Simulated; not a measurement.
The structure below was handed to an optimiser as a first guess. [H11Si5]+ (intended: bonds 11 H–Si, 4 Si–Si), reference geometry (rough xTB geometry).

```xyz
16

Si    -1.1252    -0.0233     2.0127
Si     0.0297    -0.0186    -0.0167
Si    -0.0335     2.2873    -0.6958
Si    -1.2333    -1.4298    -1.5062
Si     2.2238    -0.8440     0.5256
H     -0.8050     0.6532     3.2794
H     -2.3765    -0.6870     2.4069
H      0.6087     3.1261     0.3113
H      0.6551     2.3931    -1.9773
H     -1.4385     2.6700    -0.8289
H     -0.4435    -1.6085    -2.7194
H     -1.4975    -2.7155    -0.8687
H     -2.4980    -0.7675    -1.8179
H      2.3646    -0.9064     1.9802
H      2.3490    -2.1831    -0.0405
H      3.2203     0.0540    -0.0446
```
Charge +1, spin multiplicity 1.

Question: Does this structure survive relaxation with B3LYP (VWN5)/def2-TZVP, restricted, and what comes out?

Answer: After 39 energy evaluations the energy has fallen by 16.5 kcal/mol and it rearranges. Against the intended bonding: No longer counted as bonds: Si2–Si3 (2.40 → 2.72 Å). Newly counted as bonds: Si1–Si3 (3.72 → 2.32 Å), Si2–H9 (3.17 → 1.70 Å). The end point (Cs): minimum.

Final geometry:
```xyz
16

Si    -1.1739     0.4695     1.7815
Si     0.0733    -0.4273    -0.0005
Si    -0.5800     2.1934     0.3425
Si    -1.1441    -1.4166    -1.7875
Si     2.3862    -0.8261     0.3812
H     -0.4959     0.5041     3.0874
H     -2.6100     0.1468     1.7872
H      0.5767     3.0595     0.6316
H      0.2175     1.1277    -0.6594
H     -1.5279     2.7031    -0.6643
H     -0.3181    -1.3155    -3.0062
H     -1.3534    -2.8152    -1.3604
H     -2.4175    -0.6778    -1.9089
H      2.8542     0.1999     1.3354
H      2.4343    -2.1845     0.9600
H      3.0787    -0.7410    -0.9192
```

Bonds are judged by distance (1.2 times the sum of covalent radii, 1.32 for bridging hydrogen, 1.5 where pieces are held stiffly; atoms across a flat four-ring of two O, N, S or halogen bridges, and doubly bridged s-block atoms, are not joined).
